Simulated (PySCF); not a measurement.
**Structure revision by computed shifts**

A compound C7H9N3Si gives the data below (simulated from a calculation) and was assigned the structure `Cn1nnc2ccc([SiH3])cc21`.

13C{1H} NMR (computed): δ 151.2 (C), 147.4 (C), 143.2 (CH), 141.4 (C), 127.6 (C), 125.3 (CH), 25.2 (CH3).

1H NMR (600 MHz, computed): δ 11.76 (br s, 1H), 8.15 (s, 1H), 7.93 (s, 1H), 4.78 (s, 3H), 2.71 (s, 3H).

- coordinates at the GFN2-xTB level
- GIAO PBE0/pcSseg-1 shieldings
- program: PySCF
- one conformer, averaged over atoms made equivalent by symmetry, fast rotation or ring inversion, non-relativistic, in vacuum

δ = σ(ref) − σ, references computed at the same level: 1H, 13C against TMS.

Question: Compare with the shifts computed for the proposed structure, pairing carbons in order of shift.

Answer: Atoms are numbered as in `[CH3:1][n:2]1[n:3][n:4][c:5]2[cH:6][cH:7][c:8]([SiH3:9])[cH:10][c:11]12`. Hydrogens are named by the atom that carries them.

| atom | computed for proposal | given list | difference |
| --- | --- | --- | --- |
| C5 | 152.5 | 151.2 | +1.3 |
| C11 | 140.5 | 147.4 | -6.9 |
| C7 | 134.4 | 143.2 | -8.8 |
| C8 | 132.3 | 141.4 | -9.1 |
| C6 | 125.8 | 127.6 | -1.8 |
| C10 | 120.2 | 125.3 | -5.1 |
| C1 | 34.6 | 25.2 | +9.4 |

The rms difference is 6.8 ppm and the largest +9.4 ppm at C1 (methyl carbon bonded to N). The carbon types in order of shift don't match either: C, C, CH, C, CH, CH, CH3 for the proposal against C, C, CH, C, C, CH, CH3 in the data. The proposal doesn't fit.

Question: Which isomer fits?

Answer: SMILES Cc1cc([SiH3])c2n[nH]nc2c1.

Carbon types of the structure: 4 × C, 2 × CH, 1 × CH3, leaving 4 H on heteroatoms. δC 151.2, 147.4: ring-fusion aromatic carbon. δC 143.2, 125.3: aromatic CH. δC 141.4, 127.6: substituted aromatic carbon. δH 11.76: hydrogen on a pyrrole-type ring nitrogen; exchangeable; this is the value without hydrogen bonding to other molecules.

Other isomers checked: Cc1c([SiH3])ccc2cnnn12 (rms 8.0 ppm).

This is the structure that produced the data.

Exchangeable OH/NH protons stand at their gas-phase positions; hydrogen bonding in a real sample shifts them, mostly to higher δ. Shifts are as computed. Against solution values, carbons near 30 ppm lie about +3 ppm off and those near 130 ppm about +5 ppm. Of 1211 compounds with measured shifts, 218 miss one by over three times the rms of a fit or turn the order of signals round; such compounds aren't used in these exercises. No couplings were computed; multiplicities are counted from neighbouring protons, with m where these are inequivalent, close in shift, in a saturated or five-membered ring or joined by F or P, and br s for small geminal =CH2 splittings.

Run times: 3 timed runs behind this (PBE0/pcSseg-1 NMR shielding; inputs of 20 atoms) took 60 s to 3.1 min of wall time each, on one thread of Arm Neoverse V2 (where recorded). Some hosts were shared with other jobs, which can slow a run.
